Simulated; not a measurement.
Cost and result up the ladder for trans-NiH2(CNMe)2 (C4H8N2Ni) (15 atoms). The state is a singlet with charge 0. Geometry: PBE0-D4/def2-SVP.

Cartesian coordinates in Å:
```
C 1.171 1.133 -0.708
C 2.866 2.777 -1.728
C -1.170 -1.135 0.707
C -2.866 -2.776 1.729
N 1.943 1.880 -1.176
N -1.942 -1.882 1.173
Ni 0.001 -0.001 -0.001
H -1.132 0.803 -0.584
H 2.481 3.807 -1.677
H 3.049 2.528 -2.784
H 3.824 2.730 -1.188
H 1.133 -0.805 0.583
H -3.116 -2.471 2.757
H -2.448 -3.794 1.761
H -3.794 -2.793 1.137
```

The program on 4 threads of Arm Neoverse V1 on a shared host. Times are rough, and most runs start from the orbitals of an earlier one. No level here is sound enough to serve as a yardstick. Binding counts from free atoms at the same level (C triplet, N quartet, Ni triplet, H doublet; other spins of the atoms weren't run), without zero-point energy or a counterpoise term.

Correlated methods freeze 11 core orbitals; core or outer-core shells of Ni are correlated, in sets that lack core-valence functions. No other spin state of charge 0 was run. Another isomer (singlet) lies 0.89 eV lower at PBE0-D4/def2-TZVP; other spin states weren't run for this one.

Run but left out: HF/STO-3G, HF/def2-TZVP (restricted singlet, unstable in another Hartree–Fock run and untested here); CCSD(T)/def2-SVP (restricted singlet, unstable towards broken spin symmetry).

Correlated methods converge slowly with the basis.

| level | functions | binding energy per atom (eV) | remarks |
| --- | --- | --- | --- |
| PBE0-D4/def2-TZVP | 279 | 3.98 | restricted SCF unstable in HF |
| r2SCAN-D4/def2-TZVP | 279 | 4.02 | restricted SCF unstable in HF |
| MP2/def2-TZVP | 279 | 3.95 | restricted SCF unstable in HF |
| BLYP-D4/def2-TZVP | 279 | 4.07 | restricted SCF unstable in HF |
| PBE-D4/def2-SVP | 155 | 4.25 | restricted SCF unstable in HF |
| CAM-B3LYP-D4/def2-TZVP | 279 | 3.99 | restricted SCF unstable in HF |
| PBE0-D4/def2-SVP | 155 | 4.04 | restricted SCF unstable in HF |
| PBE-D4/def2-TZVP (with forces) | 279 | 4.17 | restricted SCF unstable in HF |

Task: Estimate how long each takes.

Result: PBE-D4/def2-SVP 1.9 s; PBE0-D4/def2-SVP 2.9 s; BLYP-D4/def2-TZVP 3.8 s; PBE-D4/def2-TZVP (with forces) 4.6 s; CAM-B3LYP-D4/def2-TZVP 8 s; PBE0-D4/def2-TZVP 8.5 s; r2SCAN-D4/def2-TZVP 8.5 s; MP2/def2-TZVP 9 s. On shared hardware such times vary by a factor of up to 3.
